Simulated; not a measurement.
Mc, 115 electrons, occupied as [Rn] 5f14 6d10 7s2 7p3 (a chosen configuration; the ground configuration is not known). All-electron calculation, Dirac Kohn-Sham, PBE, spin-unpolarised, spherical densities, point nucleus; open shells are shared between the two j in proportion to 2j + 1. Program: a radial shooting solver on a logarithmic mesh with Libxc functionals.

Unscreened Slater integrals over Kohn-Sham orbitals (cm^-1). Large and small components are both included.

F0(7p3/2,7p3/2): 54642
F2(7p3/2,7p3/2): 28826
F0(7p3/2,7p1/2): 63202
G2(7p3/2,7p1/2): 26277
F0(7p3/2,7s1/2): 66229
G1(7p3/2,7s1/2): 24384
F0(7p3/2,6d5/2): 68830
F2(7p3/2,6d5/2): 20632
G1(7p3/2,6d5/2): 8085.4
G3(7p3/2,6d5/2): 6554.4
F0(7p1/2,7p1/2): 79397
F0(7p1/2,7s1/2): 86565
G1(7p1/2,7s1/2): 57041
F0(7p1/2,6d5/2): 93891
G3(7p1/2,6d5/2): 21464
F0(7s1/2,7s1/2): 96540
F0(7s1/2,6d5/2): 108130
G2(7s1/2,6d5/2): 39160
F0(6d5/2,6d5/2): 130110
F2(6d5/2,6d5/2): 69511
F4(6d5/2,6d5/2): 46852

Timing: the run behind this took 0.33 s of wall time on one thread (processor not recorded).
